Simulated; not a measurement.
Values are calculated unless marked as measured or tabulated.
Valence configurations of the dubnium ion Db+ (all share [Rn]). Code: a radial shooting solver on a logarithmic mesh with Libxc functionals. Model: non-relativistic Kohn-Sham, LDA (Slater exchange, Perdew-Wang correlation), spin-polarised, spherical densities, point nucleus; open shells are filled with parallel spins first (spin-orbit coupling, left out, can overturn this in heavy ions); relativity is left out, which matters for an element this heavy. Energies are relative to 5f14 6d2 7s2; eigenvalues in eV for spin up.

| valence | E (eV) | moment (Bohr magnetons) | e(5f) | e(6d) | e(7p) | e(7s) |
|---|---|---|---|---|---|---|
| 5f14 6d2 7s2 | 0.000 | 2 | -46.671 | -14.357 | - | -11.023 |
| 5f12 6d2 7s2 7p2 | 95.874 | 6 | -68.615 | -23.429 | -10.063 | -14.883 |
| 5f13 6d2 7s2 7p1 | 43.541 | 4 | -57.554 | -18.857 | -8.709 | -13.022 |
| 5f14 6d2 7s1 7p1 | 2.730 | 4 | -47.565 | -15.271 | -8.003 | -11.898 |
| 5f14 6d4 | -5.580 | 4 | -40.650 | -10.551 | - | - |
| 5f13 6d3 7s1 7p1 | 36.888 | 6 | -54.166 | -16.804 | -8.207 | -12.272 |
| 5f14 6d2 7p2 | 6.652 | 4 | -48.518 | -16.042 | -8.440 | - |
| 5f14 6d2 7s1.5 7p0.5 | 1.503 | 3 | -47.146 | -14.840 | -7.644 | -11.495 |
| 5f13 7s2 7p3 | 67.222 | 4 | -66.026 | - | -10.891 | -15.860 |
| 5f14 6d3 7s1 | -3.782 | 4 | -43.547 | -12.489 | - | -10.290 |

NIST lists [Rn] 5f14 6d2 7s2 as the ground configuration; this level of theory puts 5f14 6d4 lower, by 5.580 eV. The energies are those of spherical high-spin densities, not of single terms. Relativity is left out, which favours d and f over s occupation in heavy atoms.

Run times: 10 timed runs behind this took 0.34 to 0.4 s of wall time each (median 0.38 s), on one thread (processor not recorded).
